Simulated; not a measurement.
A set of 12 reactions (group exchange), with CCSD(T)/CBS values in kJ/mol:

| reaction | ΔE |
| --- | --- |
| `O=CO[SiH2][NH][AlH2]` + SiH₄ → `O=CO[SiH2][SiH3]` + `[NH2][AlH2]` | 82.5 |
| `[NH]=[Nb]([F])([F])[Cl]` + CH₄ → `[CH3][Nb](=[NH])([F])[F]` + HCl | 170.6 |
| `N[SiH]([SiH3])[InH2]` + CH₄ → `C[SiH](N)[InH2]` + SiH₄ | 5.6 |
| `[NH2][Zr]([NH2])([F])[Cl]` + `IC1CO1` → `[NH2][Zr]([F])([Cl])[I]` + `NC1CO1` | -96.3 |
| `N[SiH]([SiH3])[InH2]` + `[SiH3][GeH2][Cl]` → `[SiH3][GeH]([SiH3])[Cl]` + `N[SiH2][InH2]` | -22.1 |
| `[NH2][Zr]([NH2])([F])[Cl]` + CH₄ → `[CH3][Zr]([NH2])([NH2])[Cl]` + H–F | 224.9 |
| `N[SiH]([SiH3])[InH2]` + `BF` → `N[SiH]([SiH3])BF` + `[InH3]` | 55.1 |
| `F[SiH](Br)Br` + CH₄ → `C[SiH](Br)Br` + H–F | 127.4 |
| `N[SiH](O)[GaH2]` + `C#C` → `C#C[SiH](N)[GaH2]` + H₂O | 55.5 |
| `S[SiH2][GaH][I]` + `NCC1CO1` → `[I][GaH][CH]1CO1` + `NC[SiH2]S` | 30.0 |
| `C=N[CH](O)[GeH3]` + `C=C(O)F` → `O/C(F)=[CH]\[GeH3]` + `C=NCO` | -22.5 |
| `N[AsH]CO` + `O/C=C\Cl` → `N[AsH]O` + `OC/C=C/Cl` | -66.7 |

Gas-phase electronic energies from the program, PBE0-D4/def2-TZVP geometries. CCSD(T)/CBS adds triple-zeta CCSD(T) − MP2 to the extrapolated MP2 energy (def2 sets, frozen cores). This one scheme is used for every species. Double bonds are as drawn, so ΔE can hold a change between cis and trans. DFT in def2-TZVPP. B3LYP here is the variant with VWN-RPA as its local correlation; programs differ in this. def2 core potentials past Kr. For As, Br, Ga, Ge, I, In, Nb, Zr outer-core shells are correlated without core-valence functions, which leaves a few kJ/mol of doubt a bond. Scalar relativity is left out up to krypton. Each species was taken in one conformer, which may not be the lowest.

Problem. Give the mean, mean absolute and largest difference (level minus CCSD(T)/CBS, kJ/mol) for: r2SCAN-D4, B3LYP-D4, ωB97X-V, B2PLYP, PBE, PBE0, B3LYP, HF/def2-TZVPP, MP2/def2-TZVPP, CCSD/def2-TZVPP, HF/def2-QZVPP, SCS-MP2/def2-QZVPP, HF/CBS(def2), MP2/CBS(def2). (An estimate is asked.)

Solution. The program gave:
```json
{"level": "r2SCAN-D4", "mean": "3.6", "mean absolute": "6.8", "largest": "16.7"}
{"level": "B3LYP-D4", "mean": "3.6", "mean absolute": "4.9", "largest": "14.3"}
{"level": "ωB97X-V", "mean": "1.4", "mean absolute": "4.8", "largest": "17.5"}
{"level": "B2PLYP", "mean": "2.8", "mean absolute": "4.6", "largest": "16.6"}
{"level": "PBE", "mean": "2.4", "mean absolute": "8.3", "largest": "-22.4"}
{"level": "PBE0", "mean": "0.9", "mean absolute": "6.6", "largest": "-14.2"}
{"level": "B3LYP", "mean": "4.0", "mean absolute": "5.9", "largest": "20.8"}
{"level": "HF/def2-TZVPP", "mean": "2.1", "mean absolute": "13.0", "largest": "-23.7"}
{"level": "MP2/def2-TZVPP", "mean": "-0.3", "mean absolute": "4.6", "largest": "10.5"}
{"level": "CCSD/def2-TZVPP", "mean": "-0.5", "mean absolute": "2.9", "largest": "-5.0"}
{"level": "HF/def2-QZVPP", "mean": "2.3", "mean absolute": "13.5", "largest": "24.5"}
{"level": "SCS-MP2/def2-QZVPP", "mean": "0.6", "mean absolute": "5.0", "largest": "9.7"}
{"level": "HF/CBS(def2)", "mean": "2.4", "mean absolute": "13.6", "largest": "24.6"}
{"level": "MP2/CBS(def2)", "mean": "0.0", "mean absolute": "4.4", "largest": "11.0"}
```

The largest T1 diagnostic in the set is 0.020, for `[CH3][Nb](=[NH])([F])[F]` (customary mark 0.02).

CCSD(T)/CBS is a level of theory with its own doubt, and the functionals carry their triple-zeta basis error, so these figures describe this set and don't rank the functionals.

Wall-clock times of runs on species here (2 to 12 atoms): PBE0-D4/def2-TZVPP single point (40 runs), 0.15 to 7 s each on 2 to 4 threads, plus one NVIDIA H100 GPU for one of the runs; r2SCAN-D4/def2-TZVPP single point (40 runs), 0.45 to 11 s each on 2 to 4 threads, plus one NVIDIA H100 GPU for one of the runs; CCSD(T)/def2-QZVPP single point (9 runs), 0.75 to 77 s each on 2 threads; MP2/def2-QZVPP single point (31 runs), 3.6 to 40 s each on 2 to 4 threads, plus one NVIDIA H100 GPU for one of the runs; PBE0-D4/def2-TZVP relaxation (40 runs), 0.65 s to 2.3 min each on 2 to 4 threads, plus one NVIDIA H100 GPU for one of the runs; PBE0-D4/def2-TZVP vibrational analysis (36 runs), 0.8 s to 5.2 min each on 2 to 4 threads, plus one NVIDIA H100 GPU for one of the runs. They ran on various AMD EPYC, Arm Neoverse and Intel Xeon processors (where recorded). Some hosts and some GPUs were shared with other jobs. The program was a development build.
